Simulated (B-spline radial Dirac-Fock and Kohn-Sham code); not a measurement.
Method: independent-particle rates on relativistic LDA orbitals of the hole state (multipoles up to L = 3, Coulomb Auger matrix elements, transition energies from Dirac-Fock). Computed with an atomic code on a B-spline grid. Free neutral atoms.

Q: Order these holes by natural width, smallest first.
A. Lu M5 (3d5/2)
B. Mo M5 (3d5/2)
C. Sn L3 (2p3/2)
D. Rn M5 (3d5/2)
E. Si L2 (2p1/2)

A: E (0.0189 eV), B (0.152 eV), A (1.58 eV), C (2.44 eV), D (3.07 eV).
